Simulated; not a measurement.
Ac62+, configuration [Ar] 3d9. All-electron calculation, Dirac Kohn-Sham, PBE, spin-unpolarised, spherical densities, finite nucleus; open shells fill j = l - 1/2 first; Fermi nuclear charge, rms radius 5.6697 fm. Program: a radial shooting solver on a logarithmic mesh with Libxc functionals.

Normalised radial functions P(r) = r R(r) (large component), r in bohr:

| r | 2p3/2 | 3d5/2 |
|---|---|---|
| 0.001287 | 0.0312 | 0.0001 |
| 0.001624 | 0.0477 | 0.0002 |
| 0.002064 | 0.0737 | 0.0004 |
| 0.002603 | 0.1116 | 0.0008 |
| 0.003283 | 0.1680 | 0.0016 |
| 0.004173 | 0.2545 | 0.0032 |
| 0.005263 | 0.3763 | 0.0060 |
| 0.006637 | 0.5496 | 0.0114 |
| 0.008437 | 0.8002 | 0.0219 |
| 0.01064 | 1.1280 | 0.0406 |
| 0.01342 | 1.5514 | 0.0741 |
| 0.01706 | 2.0885 | 0.1351 |
| 0.02151 | 2.6763 | 0.2354 |
| 0.02735 | 3.2864 | 0.4046 |
| 0.03449 | 3.7668 | 0.6565 |
| 0.04349 | 3.9997 | 1.0152 |
| 0.05529 | 3.8484 | 1.4970 |
| 0.06973 | 3.2833 | 2.0219 |
| 0.08794 | 2.4132 | 2.4944 |
| 0.1118 | 1.4432 | 2.7563 |
| 0.141 | 0.6932 | 2.6382 |
| 0.1778 | 0.2490 | 2.1280 |
| 0.226 | 0.0588 | 1.3606 |
| 0.285 | 0.0091 | 0.6719 |
| 0.3624 | 0.0007 | 0.2261 |
| 0.457 | 0.0000 | 0.0507 |
| 0.5763 | 0.0000 | 0.0066 |
| 0.7326 | 0.0000 | 0.0004 |
| 0.9239 | 0.0000 | 0.0000 |

2p3/2: eigenvalue -19654.7 eV, 0 radial nodes, <r> = 0.0579 bohr, 90 % of the charge inside 0.0940 bohr. 3d5/2: eigenvalue -6851.5 eV, 0 radial nodes, <r> = 0.140 bohr, 90 % of the charge inside 0.215 bohr.

The run behind this took 0.08 s of wall time on one thread (processor not recorded).
